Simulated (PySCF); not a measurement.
A species of formula C4H10Se has this rotational fingerprint, computed with PBE0-D3(BJ)/def2-SVP geometry optimisation, gas phase (PySCF):

```
Rotational constants : A = 6933, B = 1447, C = 1286 MHz
Dipole components    : |μa| = 1.05 D, |μb| = 1.07 D, |μc| = 0.37 D
Inertial defect      : -29.20 u·Å²
κ                    : -0.94
```

Question: Which candidate fits, each taken in the one conformer that was computed?
A. `[CH3:1][CH2:2][CH2:3][Se:4][CH3:5]` with C1–C2–C3–Se4 179°, C2–C3–Se4–C5 70°
B. `[CH3:1][CH2:2][C@@H:3]([CH3:4])[SeH:5]` with C1–C2–C3–C4 175°, C2–C3–Se5–H -171°
C. `[CH3:1][Se:2][CH:3]([CH3:4])[CH3:5]` with C1–Se2–C3–C4 -66°

Answer: A. It is CCC[Se]C, a near-prolate asymmetric top, point group C1. The candidates at the same level (rigid rotor, commonest isotopes):

| SMILES | A (MHz) | B (MHz) | C (MHz) | μa (D) | μb (D) | μc (D) | Δ (u·Å²) | point group | rotor |
| --- | --- | --- | --- | --- | --- | --- | --- | --- | --- |
| CC[C@@H](C)[SeH] | 3748 | 2258 | 1500 | 1.06 | 1.06 | 0.48 | -21.81 | C1 | asymmetric top |
| CCC[Se]C | 6933 | 1447 | 1286 | 1.05 | 1.07 | 0.37 | -29.20 | C1 | near-prolate asymmetric top |
| C[Se]C(C)C | 4862 | 2261 | 1726 | 0.59 | 1.24 | 0.65 | -34.62 | C1 | asymmetric top |

`C[Se]C(C)C` has B 56 % too high; `CC[C@@H](C)[SeH]` has B 56 % too high. No structure here is proved a minimum.

Cost: 3 timed runs behind this (PBE0-D3(BJ)/def2-SVP geometry optimisation; inputs of 15 atoms) needed 30 to 85 s of wall time each, on one thread (processor not recorded).
